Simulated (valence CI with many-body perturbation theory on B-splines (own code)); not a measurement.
E1 transitions of Mt XCVI

Computed by configuration interaction combined with many-body perturbation theory (CI+MBPT): four valence electrons over a frozen Dirac-Fock core [Ne], a basis of 11 s, 11 p, 9 d, 7 f, 5 g, 2 h, 1 i functions for each j, with the one-electron correlation potential Σ1, the two-electron term Σ2, the three-electron term Σ3, Breit, model QED; selected CI, second order for the rest (own B-spline code, finite nucleus).

The last digits are not significant, and no measured levels were compared; by estimate large intervals hold to a few tenths of a per cent, small ones and those within an open d or f shell to about a per cent.

Lines 101 to 150 of 279 in falling wavelength, among levels below 480.72 Ry, chosen from the strongest by gf and those to the six lowest levels. Wavelengths and rates use the calculated energies. Electric multipoles are in the length gauge, E1 and E2 with the static RPA response of the core. Weak lines are less certain than strong ones. Lines between different terms over intervals too small for the method are left out, as are lines whose strength nearly cancels. The highest levels of a list are the least certain.

Levels are named by their leading jj configuration (3d3/2^4 stands for four electrons in 3d with j = 3/2), which in mixed levels can hold well under half, so a name can repeat and another be missing. Letters in brackets count levels of one name in rising energy.

| λ vac (Å) | Upper | Lower | A (s⁻¹) | S (a.u.) |
| --- | --- | --- | --- | --- |
| 14.04 | (3s 3p1/2 3p3/2 3d5/2) J=2 [c] | (3s 3p1/2 3p3/2^2) J=2 [b] | 8.75e+11 | 5.97e-03 |
| 14.03 | (3s 3p1/2 3p3/2 3d5/2) J=1 [b] | (3s 3p1/2 3p3/2^2) J=0 | 1.60e+12 | 6.56e-03 |
| 13.99 | (3s^2 3p3/2 3d5/2) J=3 | (3s^2 3p3/2^2) J=2 | 4.79e+12 | 4.53e-02 |
| 13.99 | (3s 3p1/2 3p3/2 3d5/2) J=3 [d] | (3s 3p1/2 3p3/2^2) J=2 [b] | 2.81e+12 | 2.65e-02 |
| 13.93 | (3s 3p1/2 3p3/2 3d5/2) J=4 [c] | (3s 3p1/2 3p3/2^2) J=3 | 2.46e+12 | 2.96e-02 |
| 13.90 | (3s^2 3d3/2 3d5/2) J=4 | (3s^2 3p3/2 3d3/2) J=3 | 2.62e+12 | 3.12e-02 |
| 13.81 | (3s 3p1/2 3p3/2 3d5/2) J=3 [b] | (3s 3p1/2 3p3/2^2) J=2 [a] | 3.11e+11 | 2.83e-03 |
| 13.74 | (3s 3p1/2^2 3d5/2) J=2 | (3s 3p1/2^2 3p3/2) J=2 | 3.49e+11 | 2.23e-03 |
| 13.71 | (3s 3p1/2 3p3/2 3d5/2) J=1 [a] | (3s 3p1/2 3p3/2^2) J=2 [a] | 3.39e+11 | 1.29e-03 |
| 13.69 | (3s^2 3p3/2 3d5/2) J=1 | (3s^2 3p3/2^2) J=2 | 3.35e+11 | 1.27e-03 |
| 13.52 | (3s 3p1/2 3p3/2 3d5/2) J=3 [d] | (3s 3p1/2 3p3/2^2) J=3 | 1.95e+11 | 1.66e-03 |
| 13.47 | (3s 3p1/2 3p3/2 3d5/2) J=3 [c] | (3s 3p1/2 3p3/2^2) J=2 [a] | 3.90e+11 | 3.30e-03 |
| 5.579 | (3s^2 3p3/2^2) J=2 | (3s^2 3p1/2 3d3/2) J=2 | 1.53e+10 | 6.57e-06 |
| 5.569 | (3s^2 3p3/2^2) J=2 | (3s 3p1/2^2 3p3/2) J=1 | 1.30e+11 | 5.53e-05 |
| 5.487 | (3s^2 3p3/2^2) J=0 | (3s 3p1/2^2 3p3/2) J=1 | 1.21e+11 | 9.83e-06 |
| 5.486 | (3s^2 3p3/2^2) J=2 | (3s 3p1/2^2 3p3/2) J=2 | 4.37e+10 | 1.78e-05 |
| 4.369 | (3s 3p1/2 3p3/2 3d3/2) J=2 [a] | (3s^2 3p1/2 3d3/2) J=2 | 2.16e+12 | 4.45e-04 |
| 4.363 | (3s 3p1/2 3p3/2 3d3/2) J=2 [a] | (3s 3p1/2^2 3p3/2) J=1 | 1.46e+12 | 2.99e-04 |
| 4.362 | (3s 3p1/2 3p3/2^2) J=2 [a] | (3s^2 3p1/2 3p3/2) J=2 | 2.71e+11 | 5.54e-05 |
| 4.357 | (3s 3p1/2 3p3/2 3d5/2) J=2 [a] | (3s^2 3p1/2 3d5/2) J=2 | 1.18e+13 | 2.41e-03 |
| 4.352 | (3s 3p1/2 3p3/2 3d3/2) J=1 [a] | (3s^2 3p1/2 3d3/2) J=2 | 1.20e+12 | 1.46e-04 |
| 4.351 | (3s 3p1/2 3p3/2 3d3/2) J=0 | (3s 3p1/2^2 3p3/2) J=1 | 6.83e+11 | 2.77e-05 |
| 4.346 | (3s 3p1/2 3p3/2 3d3/2) J=1 [a] | (3s 3p1/2^2 3p3/2) J=1 | 3.22e+09 | 3.91e-07 |
| 4.343 | (3s 3p1/2 3p3/2^2) J=2 [a] | (3s^2 3p1/2 3p3/2) J=1 | 2.12e+13 | 4.29e-03 |
| 4.339 | (3s 3p1/2 3p3/2 3d3/2) J=2 [d] | (3s^2 3p1/2 3d3/2) J=1 | 1.33e+13 | 2.69e-03 |
| 4.338 | (3s 3p1/2 3p3/2 3d3/2) J=3 [a] | (3s^2 3p1/2 3d3/2) J=2 | 1.46e+12 | 4.12e-04 |
| 4.326 | (3s 3p1/2 3d3/2^2) J=2 [a] | (3s 3p1/2^2 3d3/2) J=2 | 3.42e+12 | 6.83e-04 |
| 4.317 | (3s 3p1/2 3p3/2 3d5/2) J=3 [b] | (3s^2 3p1/2 3d5/2) J=3 | 1.09e+13 | 3.04e-03 |
| 4.312 | (3s 3p1/2 3p3/2^2) J=3 | (3s^2 3p1/2 3p3/2) J=2 | 1.47e+13 | 4.07e-03 |
| 4.312 | (3s 3p1/2 3p3/2 3d3/2) J=2 [a] | (3s 3p1/2^2 3p3/2) J=2 | 1.02e+11 | 2.02e-05 |
| 4.304 | (3s 3p1/2 3p3/2 3d5/2) J=4 [b] | (3s^2 3p1/2 3d5/2) J=3 | 7.43e+12 | 2.63e-03 |
| 4.296 | (3s 3p1/2 3p3/2 3d3/2) J=1 [a] | (3s 3p1/2^2 3p3/2) J=2 | 1.79e+12 | 2.10e-04 |
| 4.295 | (3s 3p1/2 3p3/2 3d5/2) J=2 [b] | (3s^2 3p1/2 3d5/2) J=3 | 1.43e+13 | 2.79e-03 |
| 4.291 | (3s 3p1/2 3p3/2 3d3/2) J=2 [e] | (3s^2 3p1/2 3d3/2) J=1 | 4.15e+13 | 8.09e-03 |
| 4.289 | (3s 3p1/2 3p3/2 3d3/2) J=2 [b] | (3s^2 3p1/2 3d3/2) J=2 | 1.62e+12 | 3.15e-04 |
| 4.283 | (3s 3p1/2 3p3/2 3d5/2) J=3 [c] | (3s^2 3p1/2 3d5/2) J=3 | 4.75e+12 | 1.29e-03 |
| 4.282 | (3s 3p1/2 3p3/2 3d3/2) J=2 [b] | (3s 3p1/2^2 3p3/2) J=1 | 2.49e+13 | 4.82e-03 |
| 4.281 | (3s 3p1/2 3p3/2 3d3/2) J=3 [a] | (3s 3p1/2^2 3p3/2) J=2 | 2.03e+12 | 5.51e-04 |
| 4.279 | (3s 3p1/2 3p3/2 3d5/2) J=4 [c] | (3s^2 3p1/2 3d5/2) J=3 | 3.17e+13 | 1.10e-02 |
| 4.278 | (3s 3p1/2 3p3/2 3d3/2) J=1 [d] | (3s^2 3p1/2 3d3/2) J=1 | 1.54e+13 | 1.79e-03 |
| 4.277 | (3s 3p1/2 3p3/2^2) J=0 | (3s^2 3p1/2 3p3/2) J=1 | 2.03e+13 | 7.84e-04 |
| 4.276 | (3s 3p1/2 3p3/2 3d5/2) J=3 [c] | (3s^2 3p1/2 3d5/2) J=2 | 5.25e+13 | 1.42e-02 |
| 4.269 | (3s^2 3d3/2^2) J=0 [a] | (3s^2 3p1/2 3d3/2) J=1 | 3.39e+13 | 1.30e-03 |
| 4.267 | (3s 3p1/2 3p3/2^2) J=2 [b] | (3s^2 3p1/2 3p3/2) J=2 | 3.68e+13 | 7.06e-03 |
| 4.266 | (3s 3p1/2 3p3/2 3d3/2) J=2 [c] | (3s^2 3p1/2 3d3/2) J=2 | 2.93e+13 | 5.61e-03 |
| 4.265 | (3s 3p1/2 3p3/2 3d5/2) J=1 [b] | (3s^2 3p1/2 3d5/2) J=2 | 2.51e+13 | 2.88e-03 |
| 4.262 | (3s 3p1/2^2 3p3/2) J=1 | (3s^2 3p1/2^2) J=0 | 1.56e+13 | 1.79e-03 |
| 4.260 | (3s 3p1/2 3p3/2 3d3/2) J=2 [c] | (3s 3p1/2^2 3p3/2) J=1 | 7.63e+12 | 1.46e-03 |
| 4.258 | (3s 3p1/2 3p3/2^2) J=1 [a] | (3s^2 3p1/2 3p3/2) J=2 | 1.61e+11 | 1.84e-05 |
| 4.252 | (3p1/2^2 3p3/2 3d3/2) J=1 | (3s 3p1/2^2 3d3/2) J=2 | 1.27e+13 | 1.45e-03 |

The run behind this needed 3.5 min (wall time) on one thread of Arm Neoverse V1. The host was shared, so the time is rough.
